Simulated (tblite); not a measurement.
Compound: C6H10N2.
Numbering: `[H]/[N:6]=[C:5](/[CH2:4][CH2:3][CH2:2][CH3:1])[C:7]#[N:8]` (hydrogens: H9, H10, H11 on C1; H12, H13 on C2; H14, H15 on C3; H16, H17 on C4; H18 on N6)

Computed with GFN2-xTB (tblite), gas phase: Langevin dynamics at 400 K from the optimised GFN2-xTB geometry, time step 0.5 fs, friction 0.01 fs⁻¹, 2000 steps.

Start geometry:
```
atom  x, y, z in Å
C1     -2.718    0.425    0.145
C2     -1.597   -0.338   -0.549
C3     -0.225    0.087   -0.031
C4      0.900   -0.703   -0.709
C5      2.241   -0.235   -0.239
N6      3.026   -1.012    0.370
C7      2.556    1.139   -0.519
N8      2.882    2.221   -0.714
H9     -2.616    1.495   -0.023
H10    -3.686    0.107   -0.236
H11    -2.695    0.243    1.217
H12    -1.729   -1.409   -0.384
H13    -1.647   -0.158   -1.626
H14    -0.085    1.157   -0.213
H15    -0.178   -0.076    1.048
H16     0.837   -0.561   -1.792
H17     0.810   -1.767   -0.486
H18     3.915   -0.609    0.663
```

The statistics below take the 31 frames saved every 25 fs from 250 to 1000 fs; their kinetic temperature (all 3N coordinates) averages 378 K.

**Question.** Give the mean, spread and extremes of the bond lengths.

**Answer.** 
```json
{"bond": "C1–C2", "start (Å)": "1.523", "mean (Å)": "1.534", "standard deviation (Å)": "0.041", "shortest (Å)": "1.470", "longest (Å)": "1.638"}
{"bond": "C2–C3", "start (Å)": "1.527", "mean (Å)": "1.527", "standard deviation (Å)": "0.035", "shortest (Å)": "1.454", "longest (Å)": "1.601"}
{"bond": "C3–C4", "start (Å)": "1.533", "mean (Å)": "1.546", "standard deviation (Å)": "0.044", "shortest (Å)": "1.448", "longest (Å)": "1.654"}
{"bond": "C4–C5", "start (Å)": "1.496", "mean (Å)": "1.507", "standard deviation (Å)": "0.030", "shortest (Å)": "1.439", "longest (Å)": "1.562"}
{"bond": "C5=N6", "start (Å)": "1.262", "mean (Å)": "1.264", "standard deviation (Å)": "0.019", "shortest (Å)": "1.229", "longest (Å)": "1.316"}
{"bond": "C5–C7", "start (Å)": "1.437", "mean (Å)": "1.436", "standard deviation (Å)": "0.036", "shortest (Å)": "1.362", "longest (Å)": "1.500"}
{"bond": "C7≡N8", "start (Å)": "1.146", "mean (Å)": "1.151", "standard deviation (Å)": "0.023", "shortest (Å)": "1.111", "longest (Å)": "1.191"}
{"bond": "C1–H9", "start (Å)": "1.088", "mean (Å)": "1.092", "standard deviation (Å)": "0.032", "shortest (Å)": "1.025", "longest (Å)": "1.164"}
{"bond": "C1–H10", "start (Å)": "1.087", "mean (Å)": "1.099", "standard deviation (Å)": "0.045", "shortest (Å)": "1.024", "longest (Å)": "1.184"}
{"bond": "C1–H11", "start (Å)": "1.088", "mean (Å)": "1.099", "standard deviation (Å)": "0.046", "shortest (Å)": "1.025", "longest (Å)": "1.180"}
{"bond": "C2–H12", "start (Å)": "1.092", "mean (Å)": "1.098", "standard deviation (Å)": "0.027", "shortest (Å)": "1.051", "longest (Å)": "1.155"}
{"bond": "C2–H13", "start (Å)": "1.092", "mean (Å)": "1.099", "standard deviation (Å)": "0.039", "shortest (Å)": "1.012", "longest (Å)": "1.167"}
{"bond": "C3–H14", "start (Å)": "1.094", "mean (Å)": "1.101", "standard deviation (Å)": "0.043", "shortest (Å)": "1.017", "longest (Å)": "1.217"}
{"bond": "C3–H15", "start (Å)": "1.093", "mean (Å)": "1.096", "standard deviation (Å)": "0.026", "shortest (Å)": "1.030", "longest (Å)": "1.147"}
{"bond": "C4–H16", "start (Å)": "1.094", "mean (Å)": "1.098", "standard deviation (Å)": "0.026", "shortest (Å)": "1.059", "longest (Å)": "1.150"}
{"bond": "C4–H17", "start (Å)": "1.091", "mean (Å)": "1.093", "standard deviation (Å)": "0.024", "shortest (Å)": "1.043", "longest (Å)": "1.157"}
{"bond": "N6–H18", "start (Å)": "1.018", "mean (Å)": "1.019", "standard deviation (Å)": "0.014", "shortest (Å)": "0.992", "longest (Å)": "1.043"}
```

**Question.** Give the same statistics for bond angles, one of each kind among heavy atoms.

**Answer.** 
```json
{"angle": "C1–C2–C3", "start (°)": "111.6", "mean (°)": "111.5", "standard deviation (°)": "3.0", "smallest (°)": "108.1", "largest (°)": "118.0"}
{"angle": "C2–C3–C4", "start (°)": "111.4", "mean (°)": "112.5", "standard deviation (°)": "3.3", "smallest (°)": "105.9", "largest (°)": "118.8"}
{"angle": "C3–C4–C5", "start (°)": "110.9", "mean (°)": "108.6", "standard deviation (°)": "3.7", "smallest (°)": "100.3", "largest (°)": "114.8"}
{"angle": "C4–C5–N6", "start (°)": "121.1", "mean (°)": "121.6", "standard deviation (°)": "3.2", "smallest (°)": "115.7", "largest (°)": "129.1"}
{"angle": "C4–C5–C7", "start (°)": "115.8", "mean (°)": "113.7", "standard deviation (°)": "4.3", "smallest (°)": "106.2", "largest (°)": "125.7"}
{"angle": "N6–C5–C7", "start (°)": "123.1", "mean (°)": "124.2", "standard deviation (°)": "4.3", "smallest (°)": "118.3", "largest (°)": "136.4"}
{"angle": "C5–C7–N8", "start (°)": "175.9", "mean (°)": "168.4", "standard deviation (°)": "5.5", "smallest (°)": "156.6", "largest (°)": "178.8"}
```

**Question.** How far does each atom move about its mean position (frames aligned on the start, all atoms weighted alike), and what rms force does it feel?

**Answer.** 
```csv
atom,rms displacement (Å),rms force (eV/Å)
C1,0.18,2.50
C2,0.17,2.01
C3,0.23,2.19
C4,0.13,1.88
C5,0.12,1.90
N6,0.27,1.52
C7,0.28,3.42
N8,0.50,2.82
H9,0.46,1.18
H10,0.37,1.43
H11,0.49,1.46
H12,0.37,0.96
H13,0.37,1.35
H14,0.39,1.42
H15,0.41,1.06
H16,0.25,0.93
H17,0.28,0.92
H18,0.30,0.68
```

The displacements run from 0.12 to 0.50 Å, the largest at N8.

**Question.** Follow the torsions C1–C2–C3–C4, C2–C3–C4–C5 and C3–C4–C5–N6 through every second one of these frames.

**Answer.** 
```tsv
t (fs)	C1–C2–C3–C4 (°)	C2–C3–C4–C5 (°)	C3–C4–C5–N6 (°)
250	157	178	146
300	175	176	145
350	-147	173	109
400	-138	-178	110
450	-139	154	106
500	-139	165	91
550	-160	170	95
600	169	164	122
650	165	177	119
700	166	171	110
750	170	175	101
800	169	-179	110
850	173	-168	96
900	-166	-160	111
950	-176	178	127
1000	-170	-174	147
```

Largest departure from the start value over all these frames: C1–C2–C3–C4 44° (start 179°), C2–C3–C4–C5 25° (start 177°), C3–C4–C5–N6 34° (start 118°).

**Question.** How widely does the potential energy scatter, against a harmonic estimate?

**Answer.** Mean 0.80 eV above the start, standard deviation 0.133 eV, range 0.50 to 0.98 eV. For 48 classical harmonic modes at 400 K the canonical values are 48kT/2 = 0.83 eV and kT·√(48/2) = 0.169 eV.

The run is classical and short, so these are rough statistics of one trajectory.

The cost below is that of the whole dynamics run. Hardware: Intel Xeon Platinum 8488C, one thread, on a shared host. Cost: 13 s of wall time, 0.19 GiB resident at most.
